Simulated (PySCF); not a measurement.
C₄H₅, SMILES C=[C]C=C (connectivity only; charge and spin as stated), charge +1, multiplicity 1.

Coordinates come from a B3LYP-D3(BJ)/def2-SVP optimisation. The multiplicity is an assumed one; other spin states were not compared. The isomer is the one that the SMILES or the coordinates give; other isomers of the formula were not compared. One conformer was computed; it need not be the lowest.

Two levels are set side by side: TDDFT-PBE/def2-SVPD (PySCF) and TDDFT-LC-ωPBE/def2-SVPD (PySCF). Vertical, same geometry. The lowest singlet is HOMO→LUMO 100 % with PBE and HOMO→LUMO 96 % with the other functional; states are paired by order. Differences are taken from unrounded values.

```
quantity                               TDDFT-LC-ωPBE  TDDFT-PBE  TDDFT-PBE minus TDDFT-LC-ωPBE
-------------------------------------  -------------  ---------  -----------------------------
lowest singlet excitation (eV)                  3.30       2.84                          -0.46
lowest triplet excitation (TDA) (eV)            2.74       2.46                          -0.28
first bright state (f over 0.05) (eV)           5.60       5.51                          -0.09
its oscillator strength                         0.45       0.36                          -0.09
```

A lower first singlet is the usual sign of a functional without exact exchange. Differences between two approximate levels are no errors against the true value.

Rough cost on one machine, each run with all the roots and properties that it gave: TDDFT-LC-ωPBE against TDDFT-PBE about 3 times.
